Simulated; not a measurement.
The input (input.yaml):

```yaml
crystal:
  periodic: [false, false, false]
  atoms:
    - { symbol: B, position_ang: [0.084176, -0.631934, -0.313491] }
    - { symbol: H, position_ang: [-0.148197, 0.401019, 1.843396] }
    - { symbol: Cl, position_ang: [1.593685, 0.25291, -0.565851] }
    - { symbol: Cl, position_ang: [-1.450633, 0.029936, -0.887958] }
    - { symbol: "N", position_ang: [0.109414, -1.952682, 0.338438] }
    - { symbol: H, position_ang: [-0.725816, -2.534737, 0.414112] }
    - { symbol: H, position_ang: [0.983016, -2.40975, 0.603055] }
    - { symbol: H, position_ang: [-0.129844, -0.318362, 1.8957] }
basis:
  gaussian: { orbitals: def2-SVP }
hamiltonian:
  xc: pbe
relax:
  f_tol: 0.03
  max_steps: 50
```

Launched with:

```bash
$ dft run input.yaml --threads 2 --pin off --max-ram 3072MiB --backend cpu --events-out ev --progress --plain --runs-dir out
```

Hardware: 2 threads of Intel(R) Xeon(R) Platinum 8175M CPU @ 2.50GHz (Skylake/Cascade Lake) (shared host).

Q: Roughly how long does this run take, and how much memory?

A: 41 s, with a peak of 0.13 GiB, for 25 ionic steps.
